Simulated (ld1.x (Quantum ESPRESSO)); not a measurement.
PBE TM dataset for mercury (Hg), fully relativistic all-electron reference.

```
Element                 : mercury (Hg)
Generator               : ld1.x (Quantum ESPRESSO) 7.5
Type                    : norm-conserving Troullier–Martins (Kleinman–Bylander form)
Functional              : PBE
Relativity              : fully relativistic
Frozen core             : [Xe] 4f14
Valence charge          : 12
Reference configuration : 5d10 6s1.75 6p0.25
Partial waves           : 6s (bound): rc 1.85 bohr; 6p (bound): rc 2.90 bohr; 5d (bound): rc 2.00 bohr
Local potential         : the d channel
Core correction         : Bessel-smoothed model core, default radius (core density twice the valence density)
```

Open shells are filled in proportion to 2j + 1 (rel_dist='average').

All-electron outer shells of the reference configuration (PBE, scalar-relativistic, ld1.x):

```json
{"shell": "4f", "level (eV)": "-96.50", "outermost node (bohr)": "–", "outermost maximum (bohr)": "0.37"}
{"shell": "5p", "level (eV)": "-67.14", "outermost node (bohr)": "0.51", "outermost maximum (bohr)": "0.93"}
{"shell": "5d", "level (eV)": "-10.46", "outermost node (bohr)": "0.55", "outermost maximum (bohr)": "1.17"}
{"shell": "6s", "level (eV)": "-7.26", "outermost node (bohr)": "1.08", "outermost maximum (bohr)": "2.18"}
{"shell": "6p", "level (eV)": "-1.37", "outermost node (bohr)": "1.28", "outermost maximum (bohr)": "3.30"}
```

Q: Estimate the cutoffs (Ry, on a coarse ladder) from which the occupation-weighted sum of valence levels, in a spherical-Bessel basis at the reference potential, stays within 10 and 1 mRy of its value at 400 Ry.

A: 45 Ry and 70 Ry.

Q: What does a ghost test show?

A: Ghost states, extra bound levels that the all-electron valence spectrum of the same l lacks: s at -67.0 eV, p3/2 at -17.6 eV, p1/2 at -2.76 eV. A true bound ghost makes a file unfit for plane-wave use.

Its largest configuration-test error is -227 meV (5d8 6s0 6p0). 2 of 7 tests not solved or not reliable. Not counted: 5d10 6s0 6p2 (solver errors, printed error -1038 eV); 5d9 6s2 6p1 (solver errors, printed error -2.8 eV).

Run time: the calculation behind this needed 2.7 s of wall time on one thread (processor not recorded).
